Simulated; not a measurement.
A geometry optimisation was started from the structure below. MoC, multiplicity 7.

```xyz
2

Mo    -0.0003     0.0224    -1.1447
C      0.0003    -0.0224     1.1447
```
Charge 0, spin multiplicity 7.

Method: PBE0/def2-TZVP with def2 ECPs, unrestricted.

After 5 energy evaluations the energy has fallen by 8.13 kcal/mol and the intended bonds are there. The end point (C∞v): minimum.

Final geometry:
```xyz
2

Mo    -0.0003     0.0191    -0.9751
C      0.0003    -0.0191     0.9751
```

At this level the state lies 58.4 kcal/mol above the end found at multiplicity 3, a state with doubts of its own. <S²> is 12.20 against 12.00 for a pure state. Spin–orbit coupling is left out, which matters for heavy atoms. Bonds are judged by distance (1.2 times the sum of covalent radii, 1.32 for bridging hydrogen, 1.5 where pieces are held stiffly; atoms across a flat four-ring of two O, N, S or halogen bridges, and doubly bridged s-block atoms, are not joined).
